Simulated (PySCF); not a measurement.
# Radial density of Po (polonium, neutral)

r2SCAN, [Xe] 4f14 5d10 6s1 6p4 6d1, one real determinant (an excited configuration). Calculation: PySCF 2.14, in aug-cc-pwCVTZ-DK3; scalar relativity by spin-free X2C-1e.

| r (bohr) | 4πr²ρ (e/bohr) | 4πr²(ρα − ρβ) |
| --- | --- | --- |
| 0.0147 | 110.1 | 0.0113 |
| 0.0247 | 110.1 | 0.0276 |
| 0.0416 | 156.7 | 0.0405 |
| 0.0699 | 134.1 | -0.0100 |
| 0.118 | 145.9 | 0.0768 |
| 0.198 | 101.9 | -0.0020 |
| 0.333 | 103.0 | 0.1185 |
| 0.560 | 44.21 | 0.2283 |
| 0.942 | 24.39 | -0.0168 |
| 1.58 | 6.946 | 1.2574 |
| 2.66 | 2.341 | 1.3236 |
| 4.48 | 0.5067 | 0.3519 |
| 7.54 | 0.05713 | 0.0545 |

Densities and radii are taken from the X2C orbitals without a picture-change correction, which distorts them close to the nucleus.

⟨L²⟩ = 8.04 against 12 for a pure F term, so this real determinant mixes terms. Spin-orbit coupling is strong in this species (close to jj coupling), so the high-spin LS determinant is a model state, not a physical level. The outer electron is Rydberg-like, and this basis confines it to a smaller radius and binds it less than a complete one would.

Problem. Where is the radial spin density 4πr²(ρα − ρβ) most negative, and why is it negative at all?

Solution. Around r = 0.942 bohr, down to -0.0168 e/bohr: exchange with the open shell polarises the paired shells in an unrestricted calculation.
